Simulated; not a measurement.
Species: Mo4+. Configuration: [Kr] 4d1.75 5p0.25 (fractional occupations, a model configuration). Method: scalar-relativistic Kohn-Sham, HCTH/407, spin-unpolarised, spherical densities, finite nucleus; Fermi nuclear charge, rms radius 4.4091 fm; computed with a radial shooting solver on a logarithmic mesh with Libxc functionals.

Local quantities along the radius. ELF = 1/(1 + alpha^2) is the electron localisation function; alpha = (tau - tau_W)/tau_unif compares the Pauli kinetic energy density with that of the uniform gas. tau is taken from the large components.

| r (bohr) | ELF | alpha |
|---|---|---|
| 0.001384 | 1.000 | 0.02158 |
| 0.001585 | 1.000 | 0.02161 |
| 0.001831 | 1.000 | 0.02177 |
| 0.002114 | 1.000 | 0.02209 |
| 0.002422 | 0.999 | 0.02255 |
| 0.002797 | 0.999 | 0.02324 |
| 0.00323 | 0.999 | 0.02418 |
| 0.003731 | 0.999 | 0.02540 |
| 0.004274 | 0.999 | 0.02689 |
| 0.004936 | 0.999 | 0.02890 |
| 0.005701 | 0.999 | 0.03150 |
| 0.006531 | 0.999 | 0.03465 |
| 0.007543 | 0.998 | 0.03899 |
| 0.008711 | 0.998 | 0.04473 |
| 0.009981 | 0.997 | 0.05198 |
| 0.01153 | 0.996 | 0.06244 |
| 0.01331 | 0.994 | 0.07713 |
| 0.01537 | 0.990 | 0.09831 |
| 0.01761 | 0.984 | 0.1276 |
| 0.02034 | 0.971 | 0.1742 |
| 0.02349 | 0.943 | 0.2469 |
| 0.02691 | 0.889 | 0.3537 |
| 0.03108 | 0.782 | 0.5285 |
| 0.0359 | 0.618 | 0.7868 |
| 0.04113 | 0.454 | 1.096 |
| 0.0475 | 0.339 | 1.396 |
| 0.05485 | 0.309 | 1.497 |
| 0.06335 | 0.362 | 1.326 |
| 0.07258 | 0.480 | 1.041 |
| 0.08382 | 0.625 | 0.7741 |
| 0.0968 | 0.730 | 0.6083 |
| 0.1109 | 0.770 | 0.5458 |
| 0.1281 | 0.748 | 0.5807 |
| 0.1479 | 0.638 | 0.7538 |
| 0.1695 | 0.458 | 1.087 |
| 0.1957 | 0.307 | 1.503 |
| 0.226 | 0.295 | 1.545 |
| 0.261 | 0.429 | 1.154 |
| 0.2991 | 0.612 | 0.7959 |
| 0.3454 | 0.740 | 0.5928 |
| 0.3989 | 0.779 | 0.5321 |
| 0.457 | 0.744 | 0.5865 |
| 0.5278 | 0.596 | 0.8238 |
| 0.6095 | 0.338 | 1.401 |
| 0.6983 | 0.196 | 2.023 |
| 0.8064 | 0.259 | 1.692 |
| 0.9314 | 0.540 | 0.9232 |
| 1.076 | 0.756 | 0.5685 |
| 1.232 | 0.798 | 0.5037 |
| 1.423 | 0.736 | 0.5988 |
| 1.644 | 0.555 | 0.8946 |
| 1.883 | 0.293 | 1.552 |
| 2.175 | 0.094 | 3.099 |
| 2.511 | 0.029 | 5.782 |
| 2.877 | 0.015 | 8.093 |
| 3.323 | 0.013 | 8.804 |
| 3.838 | 0.012 | 9.160 |
| 4.432 | 0.007 | 11.70 |
| 5.078 | 0.003 | 19.44 |
| 5.864 | 0.001 | 44.66 |
| 6.773 | 0.000 | 138.4 |

On this mesh the ELF has minima near r = 0.055, 0.23, 0.70 bohr, which separate the shells, and maxima near 0.11 (0.77), 0.40 (0.78), 1.2 (0.80).

Timing: the run behind this took 0.13 s (wall time) on one thread (processor not recorded).
